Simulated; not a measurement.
Values are calculated unless marked as measured or tabulated.
All-electron atom: Mc in [Rn] 5f14 6d10 7s2 7p3 (a chosen configuration; the ground configuration is not known).

Code: a radial shooting solver on a logarithmic mesh with Libxc functionals. Model: Dirac Kohn-Sham, PBE, spin-unpolarised, spherical densities, point nucleus; open shells fill j = l - 1/2 first.

Energy parts (eV):
| part | energy |
|---|---|
| total | -1393856.51 |
| kinetic | 2131671.31 |
| electron-nucleus | -3995089.28 |
| Hartree | 489921.69 |
| exchange-correlation | -20360.23 |

Orbitals (lengths in bohr, moments of r in powers of bohr; r(max) is where P^2 peaks; r(90%) holds 90 % of the orbital's charge):
| orbital | occ. | eigenvalue (eV) | <1/r> | r(max) | r(90%) | small-component weight |
|---|---|---|---|---|---|---|
| 1s1/2 | 2 | -208199.5 | 209.4 | 0.004770 | 0.0177 | 2.25e-01 |
| 2s1/2 | 2 | -42915.47 | 56.59 | 0.03245 | 0.0615 | 5.60e-02 |
| 2p1/2 | 2 | -41551.66 | 56.01 | 0.02079 | 0.0517 | 5.61e-02 |
| 2p3/2 | 4 | -28791.95 | 29.68 | 0.03350 | 0.0706 | 4.11e-02 |
| 3s1/2 | 2 | -11561.08 | 19.40 | 0.09428 | 0.151 | 1.96e-02 |
| 3p1/2 | 2 | -10969.18 | 19.15 | 0.08580 | 0.144 | 1.96e-02 |
| 3p3/2 | 4 | -7865.124 | 12.14 | 0.1103 | 0.178 | 1.51e-02 |
| 3d3/2 | 4 | -7067.474 | 12.04 | 0.08317 | 0.157 | 1.50e-02 |
| 3d5/2 | 6 | -6562.138 | 11.09 | 0.08900 | 0.166 | 1.41e-02 |
| 4s1/2 | 2 | -3349.008 | 8.134 | 0.2094 | 0.312 | 7.69e-03 |
| 4p1/2 | 2 | -3071.950 | 7.963 | 0.2043 | 0.310 | 7.56e-03 |
| 4p3/2 | 4 | -2179.462 | 5.595 | 0.2489 | 0.373 | 5.85e-03 |
| 4d3/2 | 4 | -1789.073 | 5.427 | 0.2349 | 0.368 | 5.61e-03 |
| 4d5/2 | 6 | -1651.067 | 5.089 | 0.2460 | 0.384 | 5.28e-03 |
| 4f5/2 | 6 | -1139.850 | 4.879 | 0.2003 | 0.365 | 4.92e-03 |
| 4f7/2 | 8 | -1098.892 | 4.754 | 0.2049 | 0.372 | 4.78e-03 |
| 5s1/2 | 2 | -894.8901 | 3.734 | 0.4162 | 0.602 | 2.96e-03 |
| 5p1/2 | 2 | -772.5451 | 3.597 | 0.4204 | 0.616 | 2.83e-03 |
| 5p3/2 | 4 | -512.1419 | 2.685 | 0.5032 | 0.739 | 2.13e-03 |
| 5d3/2 | 4 | -345.8095 | 2.486 | 0.5177 | 0.790 | 1.88e-03 |
| 5d5/2 | 6 | -310.1091 | 2.346 | 0.5402 | 0.826 | 1.75e-03 |
| 6s1/2 | 2 | -175.1262 | 1.677 | 0.8152 | 1.21 | 9.24e-04 |
| 6p1/2 | 2 | -130.1023 | 1.553 | 0.8540 | 1.29 | 8.18e-04 |
| 5f5/2 | 6 | -112.1860 | 1.996 | 0.5730 | 0.973 | 1.32e-03 |
| 5f7/2 | 8 | -104.2653 | 1.944 | 0.5849 | 0.996 | 1.27e-03 |
| 6p3/2 | 4 | -72.0777 | 1.163 | 1.045 | 1.62 | 5.39e-04 |
| 6d3/2 | 4 | -22.3692 | 0.9143 | 1.220 | 2.11 | 3.41e-04 |
| 6d5/2 | 6 | -17.5030 | 0.8461 | 1.292 | 2.28 | 2.95e-04 |
| 7s1/2 | 2 | -17.0758 | 0.6320 | 1.810 | 2.99 | 1.63e-04 |
| 7p1/2 | 2 | -7.3737 | 0.5062 | 2.104 | 3.83 | 1.02e-04 |
| 7p3/2 | 1 | -2.5386 | 0.3281 | 2.975 | 5.99 | 4.06e-05 |

The highest occupied level is 7p3/2 at -2.539 eV. The density falls to 0.001 e/bohr^3 at r = 4.69 bohr.

Time and hardware: the run behind this needed 0.24 s (wall time) on one thread (processor not recorded).
